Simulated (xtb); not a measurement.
The xtb input:
```
$ xtb mol.xyz --gfn 2 --opt vtight --json

# file mol.xyz
9

O      1.33989071    -0.30307579    -0.96666648
S      0.69046428     0.42132935     0.22408019
O      1.19627023    -0.19617529     1.45142793
O      0.76248506     1.78779593     0.00726375
C     -1.15782953    -0.05319396     0.00749655
F     -1.86540770     0.43343588     0.93890398
F     -1.60795194     0.33094576    -1.12984691
F     -1.19150084    -1.39178654     0.05111000
H      1.76424299    -1.18698590    -0.73018193
```

Task: Predict the HOMO-LUMO gap from GFN2-xTB (xtb).

Result: 7.55 eV

Task: Estimate the dipole moment that GFN2-xTB returns for this input.

Result: 3.17 D

Task: What total energy at the end of the optimisation does GFN2-xTB give?

Result: -32.276110 Ha
